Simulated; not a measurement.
```yaml
crystal:
  periodic: [false, false, false]
  atoms:
    - {symbol: C, position_ang: [1.365937, 0.516807, -0.524966]}
    - {symbol: C, position_ang: [0.619665, -0.090295, 0.647887]}
    - {symbol: C, position_ang: [0.798261, -1.600151, 0.708734]}
    - {symbol: N, position_ang: [-0.798806, 0.242085, 0.589133]}
    - {symbol: Ti, position_ang: [-1.923931, 0.955812, -0.666467]}
    - {symbol: Cl, position_ang: [-1.320126, 3.022237, -1.108071]}
    - {symbol: Cl, position_ang: [-1.779004, -0.253438, -2.496548]}
    - {symbol: Cl, position_ang: [-3.926544, 0.863087, 0.207904]}
    - {symbol: H, position_ang: [2.430431, 0.290700, -0.444047]}
    - {symbol: H, position_ang: [1.006836, 0.102864, -1.471232]}
    - {symbol: H, position_ang: [1.248503, 1.601223, -0.552348]}
    - {symbol: H, position_ang: [1.017913, 0.349544, 1.572632]}
    - {symbol: H, position_ang: [0.410722, -2.062371, -0.202238]}
    - {symbol: H, position_ang: [1.856490, -1.854114, 0.804635]}
    - {symbol: H, position_ang: [0.269441, -2.029472, 1.563210]}
    - {symbol: H, position_ang: [-1.298889, -0.077117, 1.415882]}
basis:
  gaussian: {orbitals: cc-pVTZ}
hamiltonian: {xc: {name: HF}}
correlation: {active_space: {window: {electrons: 2, orbitals: 1}}}
output: {forces: true}
```

```sh
$ dft run in.yaml --threads 5 --pin off --events-out ev --progress --plain --max-ram 66560MiB --backend cuda --devices 0, --max-vram 37GiB
```

Shortened log:

```
Functional definition: HF
2461 factors; integrals over basis functions are off by at most 1.1e-3 eV
mean field evaluation 1: about -65298.1060 eV, gradient 6.0e1 eV
mean field evaluation 2: about -65298.2776 eV, gradient 6.0e1 eV
mean field evaluation 4: about -65306.7239 eV, gradient 9.2e0 eV
mean field evaluation 8: about -65306.9774 eV, gradient 1.2e0 eV
mean field evaluation 16: about -65306.9831 eV, gradient 3.3e-6 eV
mean field -65306.98314978 eV, -2399.9873640914 hartree, gradient 3.3e-6 eV, S^2 0.000000; 0 other end points of the search recorded, 0 dependent functions left out
reference -65306.98314978 eV, -2399.9873640914 hartree; 53, 53 occupied and 349, 349 virtual orbitals, 2461 factors
state -65306.98314978 eV, -2399.9873640914 hartree
Total energy: -65306.98314978 eV, -2399.9873640914 hartree
Atom 0 at     1.365937     0.516807    -0.524966 Å, force     0.274464     0.163919    -0.333165 eV/Å
Atom 1 at     0.619665    -0.090295     0.647887 Å, force     0.226196     0.123021     0.487021 eV/Å
Atom 2 at     0.798261    -1.600151     0.708734 Å, force     0.117049    -0.389649    -0.007644 eV/Å
Atom 3 at    -0.798806     0.242085     0.589133 Å, force    -0.790606    -0.038860     0.365371 eV/Å
Atom 4 at    -1.923931     0.955812    -0.666467 Å, force     0.581855    -0.292074     0.493838 eV/Å
Atom 5 at    -1.320126     3.022237    -1.108071 Å, force     0.040561     0.512818    -0.136081 eV/Å
Atom 6 at    -1.779004    -0.253438    -2.496548 Å, force    -0.073467    -0.246747    -0.466431 eV/Å
Atom 7 at    -3.926544     0.863087     0.207904 Å, force    -0.535558    -0.015581     0.214902 eV/Å
Atom 8 at     2.430431     0.290700    -0.444047 Å, force    -0.303255     0.077586    -0.036939 eV/Å
Atom 9 at     1.006836     0.102864    -1.471232 Å, force     0.174742     0.141554     0.282930 eV/Å
Atom 10 at     1.248503     1.601223    -0.552348 Å, force     0.091096    -0.350743     0.015422 eV/Å
Atom 11 at     1.017913     0.349544     1.572632 Å, force    -0.125007    -0.168821    -0.355481 eV/Å
Atom 12 at     0.410722    -2.062371    -0.202238 Å, force     0.125255     0.094117     0.285398 eV/Å
Atom 13 at     1.856490    -1.854114     0.804635 Å, force    -0.299957     0.042570    -0.019677 eV/Å
Atom 14 at     0.269441    -2.029472     1.563210 Å, force     0.146330     0.121146    -0.239204 eV/Å
Atom 15 at    -1.298889    -0.077117     1.415882 Å, force     0.350300     0.225742    -0.550261 eV/Å
Dipole moment:     0.513109    -0.336926     0.513761 e Å
```

It took 17 s on 5 threads of an AMD EPYC 7R13 on a shared host and a share of an NVIDIA H100 80 GB, with 2.2 GiB of host memory at the peak.
